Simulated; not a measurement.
Relaxation path of [Ge5]+ (start arrangement: trigonal bipyramid). Calculation: PBE0-D3(BJ)/def2-TZVP, unrestricted.

```xyz
5

Ge     1.3771     0.0000     0.0000
Ge    -0.6885     1.1926     0.0000
Ge    -0.6885    -1.1926     0.0000
Ge     0.0000     0.0000     1.9558
Ge     0.0000     0.0000    -1.9558
```
Charge +1, spin multiplicity 2.

Energy above the end point at the optimiser's evaluations (trial steps that it rejected included):

```
evaluation | kcal/mol
        1 | ############################## 53.24
        2 | ############ 20.49
        3 | ##### 9.65
        4 | ## 2.84
        5 |  0.09
        6 |  0.02
        7 |  0.00
        8 |  0.02
        9 |  0.00
       10 |  0.00
```

Distances along the way (Å):

```
evaluation  Ge1–Ge2  Ge1–Ge3  Ge2–Ge3
----------  -------  -------  -------
1              2.39     2.39     2.39
2              2.64     2.64     2.64
4              3.09     3.03     3.02
6              3.30     3.15     3.15
8              3.34     3.13     3.13
10             3.32     3.14     3.14
```

Outcome: the atoms rearrange to a network that is three-dimensional, 6 bonds (3 Ge with 2 neighbours, 2 Ge with 3 neighbours); minimum (C2v). The multiplicity was held at 2; other spin states were not compared, and one may lie lower. <S²> = 0.77.
